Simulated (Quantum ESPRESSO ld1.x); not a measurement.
Results of a calculation; reference values are marked as such.
Question: The aim is the plutonium ion Pu+ in [Rn] 5f6 7s1. This ld1.x (Quantum ESPRESSO 7.5) run was made with `OMP_NUM_THREADS=1 ld1.x < ld1.in > ld1.out`. Can the result be used? Name any fault.

```
 &input
    zed=94.0,
    iswitch=1,
    rel=1,
    dft='PZ',
    config='[Rn] 5f6 7s1',
    verbosity='high',
    dx=0.002,
    prefix='ld1',
    max_out_wfc=37,
    file_charge='ld1.rho',
 /
```

Output (excerpt):

```
     Program LD1 v.7.5 starts

 %%%%%%%%%%%%%%%%%%%%%%%%%%%%%%%%%%%%%%%%%%%%%%%%%%%%%%%%%%%%%%%%%%%%%%%%%%%%%%
     Error in routine do_mesh (1):
     ndmx is too small
 %%%%%%%%%%%%%%%%%%%%%%%%%%%%%%%%%%%%%%%%%%%%%%%%%%%%%%%%%%%%%%%%%%%%%%%%%%%%%%

     stopping ...
```

Answer: No (refused). The line at issue: dx=0.002. The program stops in do_mesh with "ndmx is too small": the mesh holds 3500 points at most, so dx, xmin and rmax must fit that. The sound input gives -29556.221 hartree.
